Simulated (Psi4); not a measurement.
CAuO (SMILES [O+]#[C-]->[Au+]), charge +1, singlet, geometry from GFN2-xTB (such geometries of metal compounds can be far from the true shape) (the multiplicity is a formal guess) (core potentials on Au).

The Psi4 input:
```
memory 2 GB

molecule {
1 1
Au   -0.00000000   -0.00000000   -0.37575670
O     0.00000000    0.00000000    2.59477289
C     0.00000000    0.00000000    1.48776598
}

set {
  basis def2-tzvpp
}

energy('svwn')
print_variables()
```

Q: What does this run give for the nuclear repulsion energy, number of basis functions, total energy?

A: 
nuclear repulsion energy: 82.3950 Eh
number of basis functions: 118
total energy: -248.3629 Eh
